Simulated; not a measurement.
Reaction (substitution at a C–Si bond): `C[Si](F)(Cl)C#N` + `CCO` → `CCOC#N` + `C[SiH](F)Cl`

Calculated with an electronic-structure code (gas phase, PBE0-D4/def2-TZVP geometries, no zero-point term in ΔE). CCSD(T)/CBS is the MP2 limit (def2-TZVPP, def2-QZVPP) plus CCSD(T) − MP2 in def2-TZVPP, frozen cores. DFT in def2-TZVPP. HSE06 is defined as in plane-wave codes. One conformer a species, not always the lowest.

```csv
level,ΔE (kJ/mol),difference from CCSD(T)/CBS
LDA (SPW92),73.1,-32.3
BLYP-D4,88.6,-16.8
r2SCAN-D4,88.5,-16.9
B97M-V,92.3,-13.1
BHLYP-D4,94.7,-10.7
ωB97X-V,91.4,-14.0
ωB97M-V,98.5,-6.9
BLYP,85.8,-19.6
r2SCAN,88.1,-17.3
HSE06,87.1,-18.3
BHLYP,91.9,-13.5
CCSD/def2-SVP,89.4,-16.0
CCSD/def2-TZVPP,103.5,-1.9
CCSD(T)/def2-TZVPP,102.7,-2.7
HF/def2-QZVPP,92.5,-12.9
HF/CBS(def2),92.5,-12.9
CCSD(T)/CBS,105.4,0
```

Largest T1 diagnostic among the species: 0.013.

Leaving LDA and LC-ωPBE aside and taking each functional with its dispersion term where it has one, the values, not all of them listed here, spread over 14.2 kJ/mol, from PBE-D4 to ωB97M-V. LDA lies −9.8 kJ/mol from PBE without D4. From BLYP to BHLYP (50 % exact exchange), in def2-TZVPP and without D4, ΔE moves by +6.0 kJ/mol.

CCSD(T)/CBS has its own doubt, a few kJ/mol and more with outer-core shells, so smaller differences from it don't rank the levels.

Wall times of runs on species here (8 to 10 atoms): BLYP-D4/def2-TZVPP single point (4 runs), 1 to 3.1 s each on 2 threads; PBE0-D4/def2-TZVP vibrational analysis (4 runs), 63 s to 1.8 min each on 2 threads, plus one NVIDIA H100 GPU for one of the runs. They ran on AMD EPYC 7R13 or AMD EPYC 9R45 (where recorded). Some hosts and some GPUs were shared, and the program was a development build.
